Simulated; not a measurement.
Reactions of CH₇NSiZn (`N[CH2][Zn][SiH3]`).

Isolated molecules relaxed with PBE0-D4/def2-TZVP; ΔE leaves out vibrations. CCSD(T)/CBS adds triple-zeta CCSD(T) − MP2 to the extrapolated MP2 energy (def2 sets, frozen cores). DFT in def2-TZVPP. Elements past krypton have def2 core potentials. For Ge, Sn outer-core shells are correlated without core-valence functions, which leaves a few kJ/mol of doubt a bond. Scalar relativity is left out up to krypton. Each species was taken in one conformer, which may not be the lowest. Close contacts that the SMILES don't draw, and that count in the energies: H···Al 1.92 Å in `B[S][Al]([F])[F]`.

```csv
reaction,B2PLYP (eV),PBE-D4 (eV),ωB97X-V (eV),CCSD(T)/CBS(def2) (eV)
`N[CH2][Zn][SiH3]` + `CC=S` → `[SiH3]CC=S` + `N[CH2][ZnH]`,0.20,0.30,0.16,0.19
`N[CH2][Zn][SiH3]` + `[OH][SnH]([F])[F]` → `[F][SnH]([F])[O][SiH3]` + `N[CH2][ZnH]`,-0.84,-0.51,-0.84,-0.84
`N[CH2][Zn][SiH3]` + `B[SiH](F)F` → `B[Si](F)(F)[SiH3]` + `N[CH2][ZnH]`,0.30,0.24,0.22,0.29
`N[CH2][Zn][SiH3]` + `[NH2][Sn][OH]` → `[NH2][Sn][O][SiH3]` + `N[CH2][ZnH]`,-0.96,-0.66,-0.96,-0.95
`N[CH2][Zn][SiH3]` + `[NH2][Al]([OH])[SH]` → `[NH2][Al]([SH])[O][SiH3]` + `N[CH2][ZnH]`,-1.00,-0.69,-1.00,-0.97
`N[CH2][Zn][SiH3]` + `OB(O)[SiH3]` → `OB([SiH3])O[SiH3]` + `N[CH2][ZnH]`,-0.85,-0.57,-0.87,-0.84
`N[CH2][Zn][SiH3]` + `[BH2][GeH2][SiH3]` → `[BH2][Zn][SiH3]` + `N[CH2][GeH2][SiH3]`,0.05,0.13,-0.03,0.02
`N[CH2][Zn][SiH3]` + `B[S][Al]([F])[F]` → `B[S][Zn][CH2]N` + `[F][Al]([F])[SiH3]`,0.14,0.18,0.16,0.19
```

Largest T1 diagnostic: 0.017, for `[NH2][Sn][OH]`.

Wall-clock times of runs on species here (6 to 13 atoms): PBE-D4/def2-TZVPP single point (20 runs), 0.95 to 4 s each on 2 to 4 threads, plus one NVIDIA H100 GPU for one of the runs; CCSD(T)/def2-TZVPP single point (16 runs), 10 s to 4.1 min each on 2 to 4 threads. They ran on various AMD EPYC, Arm Neoverse and Intel Xeon processors (where recorded). Some hosts and some GPUs were shared with other jobs. The program was a development build.
